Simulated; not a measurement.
The gradient vanishes at this geometry of PH4.

```xyz
5

P      0.0000     0.0000     0.0000
H      1.3798     0.0000     0.4410
H      0.0000     1.3798    -0.4410
H     -1.3798     0.0000     0.4410
H      0.0000    -1.3798    -0.4410
```
Charge 0, spin multiplicity 2.

Question: Is this stationary point a minimum or a saddle point for Hartree-Fock/6-31G, unrestricted? Give the evidence from the Hessian.

Answer: First-order saddle, 1647i cm⁻¹. Modes (cm⁻¹): 1647i, 1040, 1082, 1082, 1496, 1762, 2140, 2140, 2304. The lowest imaginary mode moves mainly H2, H3, H4, H5. Stepping along it and relaxing lowers the energy by 95.8 kJ/mol: the bonds are kept, in a shape that is four-coordinate with largest angles of 171° and 99° (that point against this one: H–P 1.42/1.61 against 1.45 Å; sorted bond angles differing by up to 46°, perhaps another electronic state), and the point group is then C2v (first-order saddle, 930i cm⁻¹). Further pushes lead 60.4 kJ/mol lower still, to a shallow minimum of a very loose contact (lowest mode 21 cm⁻¹) (separated H3P + H (closest contact H···H 3.9 Å), P.[H]; Cs). At the final point <S²> = 0.75. At the end point: Which piece holds the spin is not read from the run. At the end point: Distances between the pieces and their soft modes are only loosely converged.
